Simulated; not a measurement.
Cost and result for the atomization energy of C$_{6}$H$_{9}$BClNSi (`BN([SiH2]Cl)c1ccccc1`) (19 atoms, 19 bonds).

Z-matrix (Å, degrees):
```
Si
N 1 1.743
Cl 1 2.052 2 109.8
H 1 1.474 2 108.5 3 119.0
H 1 1.478 2 110.5 3 -117.1
B 2 1.406 1 121.0 3 -108.2
C 2 1.429 1 117.3 3 66.1
H 6 1.196 2 118.6 1 -2.9
H 6 1.195 2 119.3 1 177.5
C 7 1.389 2 119.9 1 -114.3
C 7 1.389 2 120.4 1 65.2
C 10 1.385 7 120.0 2 -179.9
H 10 1.084 7 119.2 2 0.5
C 11 1.386 7 120.0 2 -179.8
H 11 1.084 7 119.6 2 1.2
C 12 1.387 10 120.3 7 -0.6
H 12 1.084 10 119.6 7 179.9
H 14 1.084 11 119.6 7 -179.6
H 16 1.084 12 120.2 10 -179.7
```

Total charge 0; spin multiplicity 1. The structure was optimised at the PBE0-D4/def2-TZVP level. It is one conformer, not always the lowest. Program: an electronic-structure code. All runs use 4 threads of an AMD EPYC 7R13 on a shared host and a share of an NVIDIA H100 80 GB. Times are those of one run each, without the atoms' runs, and a repeat can differ threefold. Electronic energies, without spin–orbit coupling; frozen cores. CCSD(T)/CBS adds CCSD(T) − MP2 in def2-TZVPP to the MP2 limit, and its time is that of the two runs behind it. T1 = 0.011; the RHF reference is unstable towards UHF. B3LYP takes the VWN-RPA correlation (the form of Gaussian; ORCA's B3LYP/G).

CCSD(T)/CBS is a level of theory with its own doubt, some kJ/mol a heavy atom from the limit and from the frozen cores, so smaller differences don't rank the functionals.

| level | functions | wall time |
| --- | --- | --- |
| BLYP-D4/def2-TZVPP | 458 | 4.2 s |
| PBE-QIDH/def2-TZVPP | 458 | 4.5 s |
| PBE0-D4/def2-TZVPP | 458 | 4.6 s |
| B3LYP-D4/def2-TZVPP (with forces) | 458 | 4.7 s |
| B97M-V/def2-TZVPP | 458 | 5 s |
| CAM-B3LYP-D4/def2-TZVPP | 458 | 5.5 s |
| BHLYP-D4/def2-TZVPP | 458 | 6.5 s |
| CCSD(T)/def2-SVP | 193 | 6.5 s |
| B2PLYP/def2-TZVPP | 458 | 7.5 s |
| PBE-D4/def2-TZVPP (with forces) | 458 | 8.5 s |
| MP2/def2-QZVPP | 866 | 12 s |
| CCSD(T)/def2-TZVPP | 458 | 54 s |
| CCSD(T)/CBS(def2) | – | 66 s |

What atomization energy does each give, and how far from CCSD(T)/CBS? (Estimate.)

The calculation gave: 
```json
{"level": "BLYP-D4/def2-TZVPP", "atomization (kcal/mol)": "1985.2", "difference from CCSD(T)/CBS": "9.6", "per bond": "0.5"}
{"level": "PBE-QIDH/def2-TZVPP", "atomization (kcal/mol)": "1987.7", "difference from CCSD(T)/CBS": "12.1", "per bond": "0.6"}
{"level": "PBE0-D4/def2-TZVPP", "atomization (kcal/mol)": "2007.6", "difference from CCSD(T)/CBS": "32.0", "per bond": "1.7"}
{"level": "B3LYP-D4/def2-TZVPP (with forces)", "atomization (kcal/mol)": "1987.7", "difference from CCSD(T)/CBS": "12.1", "per bond": "0.6"}
{"level": "B97M-V/def2-TZVPP", "atomization (kcal/mol)": "1992.9", "difference from CCSD(T)/CBS": "17.3", "per bond": "0.9"}
{"level": "CAM-B3LYP-D4/def2-TZVPP", "atomization (kcal/mol)": "1992.6", "difference from CCSD(T)/CBS": "17.0", "per bond": "0.9"}
{"level": "BHLYP-D4/def2-TZVPP", "atomization (kcal/mol)": "1933.5", "difference from CCSD(T)/CBS": "-42.1", "per bond": "-2.2"}
{"level": "CCSD(T)/def2-SVP", "atomization (kcal/mol)": "1890.8", "difference from CCSD(T)/CBS": "-84.8", "per bond": "-4.5"}
{"level": "B2PLYP/def2-TZVPP", "atomization (kcal/mol)": "1965.5", "difference from CCSD(T)/CBS": "-10.1", "per bond": "-0.5"}
{"level": "PBE-D4/def2-TZVPP (with forces)", "atomization (kcal/mol)": "2041.2", "difference from CCSD(T)/CBS": "65.6", "per bond": "3.5"}
{"level": "MP2/def2-QZVPP", "atomization (kcal/mol)": "2008.6", "difference from CCSD(T)/CBS": "33.0", "per bond": "1.7"}
{"level": "CCSD(T)/def2-TZVPP", "atomization (kcal/mol)": "1926.4", "difference from CCSD(T)/CBS": "-49.2", "per bond": "-2.6"}
{"level": "CCSD(T)/CBS(def2)", "atomization (kcal/mol)": "1975.6", "difference from CCSD(T)/CBS": "0.0", "per bond": "0.0"}
```

In def2-TZVPP, CCSD(T) changes the Hartree–Fock value by +454.6 kcal/mol (the triples alone add +35.7 kcal/mol) and MP2 changes it by +507.7 kcal/mol; breaking electron pairs costs correlation energy, which Hartree–Fock lacks. Leaving LDA and LC-ωPBE aside and taking each functional with its dispersion term where it has one, the values spread over 107.7 kcal/mol, from BHLYP-D4 to PBE-D4. LDA lies +249.3 kcal/mol from PBE without D4, its usual overbinding. From PBE to PBE0 (25 % exact exchange), in def2-TZVPP and without D4, the atomization energy moves by −31.4 kcal/mol: exact exchange takes away binding that semilocal exchange gives to molecules.
